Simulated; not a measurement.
`CC(N)[SiH2]F` + NH₃ → `N[SiH2]F` + `CCN`  (ligand exchange at the Si–C bond)

Gas-phase electronic energies from the program, PBE0-D4/def2-TZVP geometries. CCSD(T)/CBS adds triple-zeta CCSD(T) − MP2 to the extrapolated MP2 energy (def2 sets, frozen cores). This one scheme is used for every species. DFT in def2-TZVPP. Each species was taken in one conformer, which may not be the lowest.

`CC(N)[SiH2]F`:

Z-matrix (Å, degrees):
```
C
C 1 1.520
H 1 1.093 2 110.1
H 1 1.095 2 111.3 3 -119.2
H 1 1.093 2 111.6 3 120.5
N 2 1.468 1 109.8 3 54.4
Si 2 1.880 1 111.8 3 179.0
H 2 1.097 1 108.2 3 -62.0
H 6 1.013 2 111.1 1 179.9
H 6 1.015 2 110.5 1 61.4
F 7 1.608 2 107.9 1 -176.0
H 7 1.488 2 109.6 1 -59.6
H 7 1.488 2 114.4 1 64.9
```

NH₃:

Cartesian coordinates in Å:
```
N 0.184 0.062 0.204
H 0.231 -0.914 -0.059
H -0.771 0.248 0.487
H 0.356 0.604 -0.633
```

`N[SiH2]F`:

Cartesian coordinates in Å:
```
N -0.006 0.771 0.710
Si 0.065 -0.404 -0.511
F -0.660 -1.789 -0.149
H -0.837 1.312 0.880
H 0.589 0.733 1.520
H 1.486 -0.742 -0.749
H -0.637 0.120 -1.702
```

`CCN`:

```xyz
10

C     0.586   -0.099   -0.893
C    -0.590   -0.271    0.056
N    -0.453    0.369    1.355
H     0.409   -0.607   -1.846
H     1.502   -0.512   -0.459
H     0.766    0.959   -1.106
H    -0.773   -1.336    0.227
H    -1.500    0.117   -0.412
H    -0.311    1.366    1.242
H     0.365    0.015    1.836
```

| level | ΔE (kJ/mol) |
| --- | --- |
| BHLYP-D4 | -89.2 |
| HF/def2-TZVPP | -104.2 |

Question: What does CCSD(T)/CBS give? (An estimate is asked.)

Answer: The calculation gave: -82.7 kJ/mol. The listed levels differ from it by -6.5, -21.5 kJ/mol.

Question: What do rigid-rotor, harmonic-oscillator terms from PBE0-D4/def2-TZVP frequencies (298.15 K, 1 bar) make of the CCSD(T)/CBS value? (Best estimate.)

Answer: the program gave: ΔZPE = +4.8 kJ/mol, ΔH = -80.9 kJ/mol, ΔS = 15 J/(mol·K), ΔG = -85.4 kJ/mol.

Largest T1 diagnostic among the species: 0.011.

From BLYP to BHLYP (50 % exact exchange), in def2-TZVPP and without D4, ΔE moves by −8.4 kJ/mol. The D4 term adds +8.1 kJ/mol with B3LYP and +4.6 kJ/mol with PBE0; it sums over pairs of atoms, weighted by their polarisabilities, and B3LYP, whose exchange is more repulsive, gets the larger term. Leaving LDA and LC-ωPBE aside and taking each functional with its dispersion term where it has one, the values, not all of them listed here, spread over 18.8 kJ/mol, from B2PLYP to revPBE-D4.

CCSD(T)/CBS has its own doubt, a few kJ/mol and more with outer-core shells, so smaller differences from it don't rank the levels.

B3LYP here is the variant with VWN-RPA as its local correlation; programs differ in this.

Wall times of runs on species here (4 to 13 atoms): revPBE-D4/def2-TZVPP single point (4 runs), 0.56 to 1.6 s each; BHLYP-D4/def2-TZVPP single point (4 runs), 0.97 to 2.5 s each; PBE-D4/def2-TZVPP single point (4 runs), 1.1 to 2 s each; PBE0-D4/def2-TZVPP single point (4 runs), 0.46 to 2.3 s each; CCSD(T)/def2-TZVPP single point (4 runs), 1.6 s to 2.1 min each; PBE0-D4/def2-TZVP vibrational analysis (4 runs), 7.5 s to 2.2 min each. They ran on 2 to 4 threads of AMD EPYC 7R13 or Intel Xeon Platinum 8488C (where recorded). Some hosts were shared, and the program was a development build.
